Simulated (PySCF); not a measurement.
**Polonium: a sound run and one with changed settings**

Sound run: Po [Xe] 4f14 5d10 6s2 6p4, Po⁺ [Xe] 4f14 5d10 6s2 6p3. Calculation: PySCF 2.14, in def2-TZVP with the def2 core potential (60 electrons) (6s5p3d2f, 50 functions); scalar relativity through the core potential. In the sound run the correlated levels freeze 5s2 5p6 5d10 outside the core potential. The sound run starts from symmetry-adapted Hartree-Fock orbitals and uses a fine grid where one is needed.

Changed run: initial guess atom, at most 50 SCF cycles.

```csv
species,method,sound run (hartree),changed run (hartree),converged
Po,UHF,-236.72576,-236.72576,yes
Po,M06-L,-237.90698,-237.90698,yes
Po,CCSD(T),-236.81695,-236.81695,yes
Po⁺,TPSS,-237.41056,-237.41056,yes
Po⁺,MP2,-236.51088,-236.51088,yes
```

Here the plain start reaches the same solutions.

Run times: 20 of the runs behind this (PySCF) took 0.07 to 4.5 s of wall time each (median 1.7 s), on one thread of Arm Neoverse N1. The hosts were shared with other jobs, which can slow a run. Work shared with other runs, such as the integrals, isn't counted.
